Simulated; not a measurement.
Values are calculated unless marked as measured or tabulated.
The gold ion Au4+, configuration [Xe] 4f14 5d7.

Level of theory: scalar-relativistic Kohn-Sham, r2SCAN, spin-unpolarised, spherical densities, finite nucleus; meta-GGA in the generalised Kohn-Sham scheme; Fermi nuclear charge, rms radius 5.4371 fm (a radial shooting solver on a logarithmic mesh with Libxc functionals).

Energy parts (hartree):
| part | energy |
|---|---|
| total | -19005.6527 |
| kinetic | 21255.0632 |
| electron-nucleus | -47138.7175 |
| Hartree | 7239.0836 |
| exchange-correlation | -361.0819 |

Orbitals (lengths in bohr, moments of r in powers of bohr; r(max) is where P^2 peaks; r(90%) holds 90 % of the orbital's charge):
orbital  occ.  eigenvalue (hartree)  r(90%)   r(max)
1s          2             -2972.904  0.0308  0.01042
2s          2             -527.2071   0.111  0.06015
2p          6             -456.0235   0.105  0.04981
3s          2             -126.3340   0.269   0.1695
3p          6             -105.5940   0.277   0.1689
3d         10             -83.37497   0.260   0.1378
4s          2             -29.18598   0.583   0.3827
4p          6             -22.35541   0.628   0.4026
4d         10             -14.10594   0.683   0.4103
4f         14              -4.96385   0.799   0.3765
5s          2              -5.98470    1.32   0.8476
5p          6              -4.15156    1.52   0.9484
5d          7              -2.02834    2.05    1.165
6s          0              -1.60749    3.06    1.979
6p          0              -1.19028    3.68    2.377

The highest occupied level is 5d at -55.194 eV. Summed over all electrons, <r^2> = 33.58 bohr^2, which gives a Langevin (diamagnetic) susceptibility term of -26.6 x 10^-6 cm^3/mol.

Cost: the calculation behind this took 0.17 s of wall time on one thread of Arm Neoverse N1. The host was shared with other jobs, which can slow a run.
